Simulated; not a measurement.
K I, configuration [Ne] 3s1 3p6 4s2 (not the ground configuration). All-electron calculation, Dirac Kohn-Sham, PBE, spin-unpolarised, spherical densities, finite nucleus; Fermi nuclear charge, rms radius 3.4349 fm. Program: a radial shooting solver on a logarithmic mesh with Libxc functionals.

Normalised radial functions P(r) = r R(r) (large component), r in bohr:

r	2p3/2	3p1/2	4s1/2
0.008963	0.0161	0.0060	0.0357
0.01176	0.0269	0.0098	0.0441
0.01544	0.0447	0.0160	0.0536
0.02027	0.0736	0.0260	0.0634
0.0266	0.1194	0.0417	0.0724
0.03492	0.1904	0.0659	0.0784
0.04584	0.2967	0.1019	0.0784
0.06016	0.4490	0.1528	0.0685
0.07897	0.6548	0.2203	0.0448
0.1037	0.9110	0.3016	0.0050
0.1361	1.1945	0.3850	-0.0480
0.1786	1.4549	0.4463	-0.1030
0.2325	1.6132	0.4489	-0.1388
0.3052	1.6025	0.3515	-0.1323
0.4006	1.3815	0.1266	-0.0642
0.5259	0.9987	-0.2075	0.0567
0.6903	0.5797	-0.5718	0.1835
0.906	0.2569	-0.8459	0.2436
1.189	0.0806	-0.9174	0.1748
1.561	0.0163	-0.7676	-0.0220
2.049	0.0019	-0.4971	-0.2703
2.689	0.0001	-0.2450	-0.4672
3.53	0.0000	-0.0892	-0.5439
4.634	0.0000	-0.0223	-0.4722
6.082	0.0000	-0.0033	-0.3016
7.983	0.0000	-0.0003	-0.1401
10.48	0.0000	0.0000	-0.0444
13.75	0.0000	0.0000	-0.0087

2p3/2: eigenvalue -288.71 eV, 0 radial nodes, <r> = 0.351 bohr, 90 % of the charge inside 0.580 bohr. 3p1/2: eigenvalue -25.494 eV, 1 radial node at r = 0.448 bohr, <r> = 1.36 bohr, 90 % of the charge inside 2.10 bohr. 4s1/2: eigenvalue -3.643 eV, 3 radial nodes at r = 0.107, 0.467, 1.52 bohr, <r> = 4.17 bohr, 90 % of the charge inside 6.22 bohr.

Cost: the run behind this needed 0.07 s of wall time on one thread (processor not recorded).
